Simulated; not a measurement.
Question: Coherent X-ray form factor from a spherical all-electron density. Calculated with a radial shooting solver on a logarithmic mesh with Libxc functionals: Dirac Kohn-Sham, LDA (Slater exchange, Perdew-Zunger correlation), spin-unpolarised, spherical densities, point nucleus.

| sin(theta)/lambda (1/angstrom) | f0 (electrons) |
|---|---|
| 0.05 | 101.376 |
| 0.1 | 97.602 |
| 0.15 | 93.108 |
| 0.2 | 88.401 |
| 0.25 | 83.617 |
| 0.3 | 78.883 |
| 0.4 | 70.078 |
| 0.5 | 62.609 |
| 0.6 | 56.481 |
| 0.8 | 47.238 |
| 1 | 40.578 |
| 1.25 | 34.310 |
| 1.5 | 29.293 |
| 2 | 21.531 |

The species is in the configuration that NIST lists as its ground one. Which atom or ion scatters so?

Answer: Neutral lawrencium, [Rn] 5f14 7s2 7p1. Extrapolating in s^2 from the first two rows gives f0(0) = 102.6, near the electron count 103; among species with that count, the fall with angle is slower the higher Z, and the table is that of Z = 103; from so few rows the species is fixed only to a neighbour or two.

Timing: the calculation behind this took 0.23 s of wall time on one thread (processor not recorded).
